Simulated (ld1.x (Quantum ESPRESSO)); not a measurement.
Pseudopotential generation for Ce: PAW, PBE, scalar-relativistic.

Input for ld1.x (Quantum ESPRESSO) 7.5:

```
&input
   title='Ce', zed=58., rel=1, dft='PBE', iswitch=3,
   config='[Xe] 4f1 5d1 6s1.75 6p0.25',
   nld=3, rlderiv=3.90, eminld=-5.0, emaxld=5.0, deld=0.02
 /
 &inputp
   pseudotype=3, lpaw=.true., tm=.true., lloc=-2, rcloc=2.50,
   nlcc=.true., new_core_ps=.true.,
   which_augfun='BESSEL', rmatch_augfun=1.40,
   file_pseudopw='Ce.UPF', file_wfcaegen='ae.wfc', file_wfcncgen='nc.wfc', file_beta='beta', file_chi='chi', file_wfcusgen='us.wfc'
 /
6
5S  1  0   2.00   0.00  1.95  2.10  0.0
6S  2  0   1.75   0.00  1.95  2.10  0.0
5P  2  1   6.00   0.00  2.70  3.45  0.0
6P  3  1   0.25   0.00  2.70  3.45  0.0
5D  3  2   1.00   0.00  3.05  3.60  0.0
5D  3  2   0.00   2.55  3.05  3.60  0.0
 &test
   configts(1)='5s2 5p6 5d1 6s1.75 6p0.25'
 /
```

Command:

```bash
ld1.x < Ce.in > Ce.out
```

The program printed (shortened: banner, matrices, multipoles, cross overlaps and the repeated all-electron block are left out):

```
Program LD1 v.7.5
     --------------------------- All-electron run ----------------------------

     Ce
     scalar relativistic calculation

     atomic number is 58.00
     dft =PBE   lsd =0 sic =0 latt =0  beta=0.20 tr2=1.0E-14
     Exchange-correlation= PBE
                           (   1   4   3   4   0   0   0)
     mesh =1255 r(mesh) = 100.94310 a.u. xmin = -7.00 dx = 0.01250
     1 Ry =  13.60569312 eV, c = 137.03599908

     n l     nl                  e(Ry)          e(Ha)          e(eV)
     1 0     1S 1( 2.00)     -2959.9039     -1479.9520    -40271.5444
     2 0     2S 1( 2.00)      -473.9401      -236.9701     -6448.2836
     2 1     2P 1( 6.00)      -424.4460      -212.2230     -5774.8819
     3 0     3S 1( 2.00)      -102.0726       -51.0363     -1388.7689
     3 1     3P 1( 6.00)       -86.3341       -43.1670     -1174.6350
     4 0     4S 1( 2.00)       -20.6712       -10.3356      -281.2458
     4 1     4P 1( 6.00)       -15.5342        -7.7671      -211.3534
     3 2     3D 1(10.00)       -63.9854       -31.9927      -870.5655
     5 0     5S 1( 2.00)        -3.0048        -1.5024       -40.8826
     5 1     5P 1( 6.00)        -1.7283        -0.8641       -23.5142
     4 2     4D 1(10.00)        -8.1420        -4.0710      -110.7779
     4 3     4F 1( 1.00)        -0.4169        -0.2085        -5.6723
     5 2     5D 1( 1.00)        -0.2420        -0.1210        -3.2928
     6 0     6S 1( 1.75)        -0.2874        -0.1437        -3.9105
     6 1     6P 1( 0.25)        -0.1094        -0.0547        -1.4879

     final scf error:  6.6E-15 reached in  34 iterations

     Etot =  -17720.875943 Ry,   -8860.437971 Ha, -241104.799950 eV

     Ekin =   18783.360134 Ry,    9391.680067 Ha,  255560.633802 eV
     Encl =  -42924.892344 Ry,  -21462.446172 Ha, -584022.912567 eV
     Eh   =    6839.032500 Ry,    3419.516250 Ha,   93049.777456 eV
     Exc  =    -418.376233 Ry,    -209.188117 Ha,   -5692.298641 eV

     normalization and overlap integrals

     s(1S/1S) =  1.000000  <r> =   0.0246  <r2> =    0.0008  r(max) =   0.0158
     s(2S/2S) =  1.000000  <r> =   0.1052  <r2> =    0.0131  r(max) =   0.0887
     s(2P/2P) =  1.000000  <r> =   0.0924  <r2> =    0.0104  r(max) =   0.0717
     s(3S/3S) =  1.000000  <r> =   0.2786  <r2> =    0.0887  r(max) =   0.2534
     s(3P/3P) =  1.000000  <r> =   0.2767  <r2> =    0.0887  r(max) =   0.2502
     s(4S/4S) =  1.000000  <r> =   0.6373  <r2> =    0.4581  r(max) =   0.5928
     s(4P/4P) =  1.000000  <r> =   0.6748  <r2> =    0.5175  r(max) =   0.6154
     s(3D/3D) =  1.000000  <r> =   0.2536  <r2> =    0.0758  r(max) =   0.2049
     s(5S/5S) =  1.000000  <r> =   1.5174  <r2> =    2.5857  r(max) =   1.3697
     s(5P/5P) =  1.000000  <r> =   1.7587  <r2> =    3.5050  r(max) =   1.5520
     s(4D/4D) =  1.000000  <r> =   0.7442  <r2> =    0.6422  r(max) =   0.6551
     s(4F/4F) =  1.000000  <r> =   1.1040  <r2> =    1.6219  r(max) =   0.7061
     s(5D/5D) =  1.000000  <r> =   2.9260  <r2> =   10.3469  r(max) =   2.1480
     s(6S/6S) =  1.000000  <r> =   4.3288  <r2> =   21.2124  r(max) =   3.7231
     s(6P/6P) =  1.000000  <r> =   5.8880  <r2> =   39.7692  r(max) =   4.8407

     ------------------------ End of All-electron run ------------------------

     --------------------- Generating PAW atomic setup --------------------

      Generating local potential from pseudized AE potential:
      Matching radius rcloc =   2.5000
      Enforcing V''(0)=0 (lloc=-2)

      Local pseudo, rcloc= 2.496 Estimated cut-off energy=     5.18 Ry

      Computing core charge for nlcc:

       r > 1.12 : true rho core
      Core charge pseudized with two Bessel functions
      Integrated core pseudo-charge :  21.42
      Wfc-us  5S rcutus= 2.095  Estimated cut-off energy=    12.09 Ry
      Wfc-us  6S rcutus= 2.095  Estimated cut-off energy=    22.77 Ry
      Wfc-us  5P rcutus= 3.454  Estimated cut-off energy=     7.46 Ry
      Wfc-us  6P rcutus= 3.454  Estimated cut-off energy=    13.98 Ry
      Wfc-us  5D rcutus= 3.631  Estimated cut-off energy=     8.82 Ry
      Wfc-us  5D rcutus= 3.631  Estimated cut-off energy=    10.11 Ry

     Required augmentation: BESSEL   radius:    1.400000
     Suggested rho cutoff for augmentation:  50.34 Ry

     Estimated PAW energy = -471.352356 Ryd

     ------------------- End of pseudopotential generation -------------------

     Computing logarithmic derivative in   3.88968
     Computing logarithmic derivative in   3.88968
     Computing the partial wave expansion
     R is outside the sphere for l=    0 j= 0.00
     R is outside the sphere for l=    0 j= 0.00
     R is outside the sphere for l=    1 j= 0.00
     R is outside the sphere for l=    1 j= 0.00
     R is outside the sphere for l=    2 j= 0.00
     R is outside the sphere for l=    2 j= 0.00

     ---------------------- Testing the pseudopotential ----------------------

     Ce
     scalar relativistic calculation

     atomic number is 58.00   valence charge is 11.00
     dft = SLA  PW   PBX  PBC   lsd =0 sic =0 latt =0  beta=0.20 tr2=1.0E-14
     mesh =1255 r(mesh) = 100.94310 xmin = -7.00 dx = 0.01250

     n l     nl             e AE (Ry)        e PS (Ry)    De AE-PS (Ry)
     1 0     5S   1( 2.00)       -3.00482       -3.00478       -0.00004
     2 1     5P   1( 6.00)       -1.72826       -1.72821       -0.00005
     3 2     5D   1( 1.00)       -0.24202       -0.24199       -0.00002
     2 0     6S   1( 1.75)       -0.28742       -0.28741       -0.00001
     3 1     6P   1( 0.25)       -0.10936       -0.10937        0.00001

     eps = 6.7E-15  iter =  8

     Etot =  -17720.875943 Ry,   -8860.437971 Ha, -241104.799950 eV
     Etotps =  -471.352348 Ry,    -235.676174 Ha,   -6413.075398 eV

     Ekin =     112.819899 Ry,      56.409950 Ha,    1534.992926 eV
     Encl =    -215.973167 Ry,    -107.986584 Ha,   -2938.464635 eV
     Ehrt =      50.177371 Ry,      25.088686 Ha,     682.697913 eV
     Ecxc =    -418.376451 Ry,    -209.188225 Ha,   -5692.301601 eV
     (Ecc =     -58.631450 Ry,     -29.315725 Ha,    -797.721522 eV)

     ---------------------- End of pseudopotential test ----------------------
```

Generation and configuration tests took about 2.1 s on one core of a shared server CPU.

Transferability test of the new file with ld1.x, input:

```
&input
   title='Ce', zed=58., rel=1, dft='PBE', iswitch=2,
   config='[Xe] 4f1 5d1 6s1.75 6p0.25'
 /
 &test
   file_pseudo='Ce.UPF', nconf=8,
   configts(1)='5s2 5p6 5d1 6s1.75 6p0.25',
   configts(2)='5s2 5p6 5d1 6s2 6p0',
   configts(3)='5s2 5p6 5d1 6s1 6p0',
   configts(4)='5s2 5p6 5d1 6s0 6p0',
   configts(5)='5s2 5p6 5d1 6s0 6p1',
   configts(6)='5s2 5p6 5d1 6s1 6p1',
   configts(7)='5s2 5p5 5d1 6s2 6p0',
   configts(8)='5s2 5p6 5d2 6s0 6p0'
 /
```

```bash
ld1.x < Ce.test.in > Ce.test.out
```

Pseudopotential blocks of its output, shortened (energy terms left out):

```
     ---------------------- Testing the pseudopotential ----------------------

     n l     nl             e AE (Ry)        e PS (Ry)    De AE-PS (Ry)
     1 0     5S   1( 2.00)       -3.00482       -3.00478       -0.00004
     2 1     5P   1( 6.00)       -1.72826       -1.72821       -0.00005
     3 2     5D   1( 1.00)       -0.24202       -0.24199       -0.00002
     2 0     6S   1( 1.75)       -0.28742       -0.28741       -0.00001
     3 1     6P   1( 0.25)       -0.10936       -0.10937        0.00001

     eps = 6.7E-15  iter =  8

     Etot =  -17720.875943 Ry,   -8860.437971 Ha, -241104.799949 eV
     Etotps =  -471.352348 Ry,    -235.676174 Ha,   -6413.075398 eV

     ---------------------- End of pseudopotential test ----------------------

          ---------------------- Testing the pseudopotential ----------------------

     n l     nl             e AE (Ry)        e PS (Ry)    De AE-PS (Ry)
     1 0     5S   1( 2.00)       -2.98328       -2.98432        0.00104
     2 1     5P   1( 6.00)       -1.70700       -1.71087        0.00388
     3 2     5D   1( 1.00)       -0.22482       -0.22616        0.00134
     2 0     6S   1( 2.00)       -0.27522       -0.27503       -0.00019
     3 1     6P   1( 0.00)       -0.09909       -0.09734       -0.00175

     eps = 5.9E-15  iter = 14

     Etot =  -17720.920199 Ry,   -8860.460100 Ha, -241105.402089 eV
     Etotps =  -471.396850 Ry,    -235.698425 Ha,   -6413.680887 eV
     dEtot_ae =      -0.044256 Ry
     dEtot_ps =      -0.044503 Ry,   Delta E=       0.000246 Ry

     ---------------------- End of pseudopotential test ----------------------

          ---------------------- Testing the pseudopotential ----------------------

     n l     nl             e AE (Ry)        e PS (Ry)    De AE-PS (Ry)
     1 0     5S   1( 2.00)       -3.41721       -3.41950        0.00229
     2 1     5P   1( 6.00)       -2.13984       -2.14584        0.00600  !
     3 2     5D   1( 1.00)       -0.62936       -0.63184        0.00248
     2 0     6S   1( 1.00)       -0.62399       -0.62376       -0.00023
     3 1     6P   1( 0.00)       -0.40113       -0.39685       -0.00429

     eps = 3.1E-15  iter = 18

     Etot =  -17720.474066 Ry,   -8860.237033 Ha, -241099.332135 eV
     Etotps =  -470.950832 Ry,    -235.475416 Ha,   -6407.612490 eV
     dEtot_ae =       0.401877 Ry
     dEtot_ps =       0.401516 Ry,   Delta E=       0.000361 Ry

     ---------------------- End of pseudopotential test ----------------------

          ---------------------- Testing the pseudopotential ----------------------

     n l     nl             e AE (Ry)        e PS (Ry)    De AE-PS (Ry)
     1 0     5S   1( 2.00)       -3.92280       -3.92808        0.00528  !
     2 1     5P   1( 6.00)       -2.64115       -2.65058        0.00944  !
     3 2     5D   1( 1.00)       -1.09179       -1.09657        0.00479
     2 0     6S   1( 0.00)       -1.01157       -1.01259        0.00102
     3 1     6P   1( 0.00)       -0.74086       -0.73617       -0.00469

     eps = 3.0E-15  iter = 17

     Etot =  -17719.659619 Ry,   -8859.829810 Ha, -241088.251027 eV
     Etotps =  -470.136228 Ry,    -235.068114 Ha,   -6396.529240 eV
     dEtot_ae =       1.216323 Ry
     dEtot_ps =       1.216120 Ry,   Delta E=       0.000203 Ry

     ---------------------- End of pseudopotential test ----------------------
```

The test run then stopped with an error in new_paw_hamiltonian: “negative rho”.
